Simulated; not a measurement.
**Cost against result**

The pair of CO2 (SMILES O=C=O, atoms 1–3) and SbH3 (SMILES [SbH3], atoms 4–7), both closed shells, in one local arrangement (a lower one may exist), relaxed at PBE0-D4/def2-TZVP:

O1  (-1.094, -0.058, -1.906)
C2  (0.046, -0.052, -2.110)
O3  (1.183, -0.047, -2.316)
Sb4  (-0.737, 0.037, 1.756)
H5  (0.539, 0.078, 2.892)
H6  (0.019, 1.243, 0.811)
H7  (0.043, -1.201, 0.873)
(Å)

Interaction energies are counterpoise-corrected; the time is that of the whole pair.

Basis: as named in each row; cores frozen in the correlated methods. Filled d shells of the heavier atoms are correlated. Core potentials replace the inner electrons of the atoms past krypton. The def2 sets are not built for correlating such inner shells, so the correlated values are less sure here. B3LYP uses VWN-RPA correlation. Extrapolation: Hartree–Fock as exp(−7.88 √X), correlation as X^−2.97.

Times are rough, for one single point on 4 threads of a shared host (AMD EPYC 9R45).

The estimate by CCSD(T) at an estimated basis limit (MP2 extrapolated from triple and quadruple zeta, plus CCSD(T) − MP2 in triple zeta) is -5.5 kJ/mol.

```tsv
method	basis	time (s)	interaction energy (kJ/mol)	method less estimate
SPW92	def2-SVP	under 1	-6.1	-0.6
PBE-D4	def2-SVP	under 1	-5.3	0.2
PBE0-D4	def2-SVP	under 1	-5.0	0.5
revPBE-D4	def2-TZVPPD	under 1	-5.0	0.5
PBE-D4	def2-TZVPPD	under 1	-6.0	-0.5
BLYP-D4	def2-TZVPPD	under 1	-5.2	0.3
PBE0-D4	def2-TZVPPD	under 1	-5.6	-0.1
B3LYP-D4	def2-TZVPPD	under 1	-5.7	-0.2
HSE06-D4	def2-TZVPPD	under 1	-5.5	-0.1
wB97M-V	def2-SVP	1	-4.6	0.9
r2SCAN-D4	def2-TZVPPD	1	-5.5	0.0
CCSD(T)	def2-SVP	1	-0.7	4.7
B2PLYP	def2-TZVPPD	2	-1.6	3.8
B97M-V	def2-TZVPPD	2	-5.6	-0.1
wB97X-V	def2-TZVPPD	2	-5.6	-0.1
wB97M-V	def2-TZVPPD	2	-5.6	-0.1
MP2	def2-QZVPPD	4	-5.6	-0.2
CCSD(T)	def2-TZVPPD	40	-4.5	1.0
```

The T1 diagnostic stays at or below 0.019.
